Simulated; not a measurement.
The numbers below are computed, except where a source is named.
Species: La3+. Configuration: [Kr] 4d10 5p6 6p2 (not the ground configuration).

Level of theory: non-relativistic Kohn-Sham, BLYP, spin-polarised, spherical densities, point nucleus; open shells are filled with parallel spins first (spin-orbit coupling, left out, can overturn this in heavy ions); relativity is left out, which matters for an element this heavy (a radial shooting solver on a logarithmic mesh with Libxc functionals).

Energy parts (Ry):
total: -16438.7017
kinetic: 16434.0077
electron-nucleus: -38760.9786
Hartree: 6280.0393
exchange-correlation: -391.7701

Orbitals (lengths in bohr, moments of r in powers of bohr; r(max) is where P^2 peaks):
| orbital | occ. | eigenvalue (Ry) | <1/r> | <r^2> | r(max) |
|---|---|---|---|---|---|
| 1s up | 1 | -2717.108 | 56.47 | 0.0009494 | 0.01766 |
| 1s down | 1 | -2717.106 | 56.47 | 0.0009494 | 0.01766 |
| 2s up | 1 | -422.8685 | 13.02 | 0.01531 | 0.09721 |
| 2s down | 1 | -422.8673 | 13.02 | 0.01531 | 0.09721 |
| 2p up | 3 | -399.6895 | 13.04 | 0.01145 | 0.07585 |
| 2p down | 3 | -399.6874 | 13.04 | 0.01145 | 0.07586 |
| 3s up | 1 | -92.60984 | 4.815 | 0.1025 | 0.2744 |
| 3s down | 1 | -92.60774 | 4.815 | 0.1025 | 0.2744 |
| 3p up | 3 | -82.64013 | 4.747 | 0.09712 | 0.2611 |
| 3p down | 3 | -82.63771 | 4.747 | 0.09712 | 0.2612 |
| 3d up | 5 | -64.06687 | 4.627 | 0.07989 | 0.2110 |
| 3d down | 5 | -64.06456 | 4.627 | 0.07989 | 0.2110 |
| 4s up | 1 | -20.80327 | 2.032 | 0.5260 | 0.6357 |
| 4s down | 1 | -20.79858 | 2.032 | 0.5259 | 0.6358 |
| 4p up | 3 | -17.11407 | 1.940 | 0.5636 | 0.6469 |
| 4p down | 3 | -17.10907 | 1.940 | 0.5634 | 0.6469 |
| 4d up | 5 | -10.66011 | 1.736 | 0.6684 | 0.6689 |
| 4d down | 5 | -10.65409 | 1.736 | 0.6680 | 0.6689 |
| 5p up | 3 | -3.99127 | 0.7734 | 3.222 | 1.548 |
| 5p down | 3 | -3.97771 | 0.7733 | 3.213 | 1.550 |
| 6p up | 2 | -1.49255 | 0.3531 | 14.73 | 3.489 |

The highest occupied level is 6p up at -20.307 eV. Spin moment in Bohr magnetons: 2. The density falls to 0.001 e/bohr^3 at r = 4.97 bohr. The electron density at the nucleus is 1.311e+05 e/bohr^3. The spin density at the nucleus is -0.02450 e/bohr^3 (1s -0.05840, 2s 0.01026, 3s 0.00624, 4s 0.01740).

Cost: the calculation behind this took 0.18 s on one thread of Intel Xeon Platinum 8375C. The host was shared, so the time is rough.
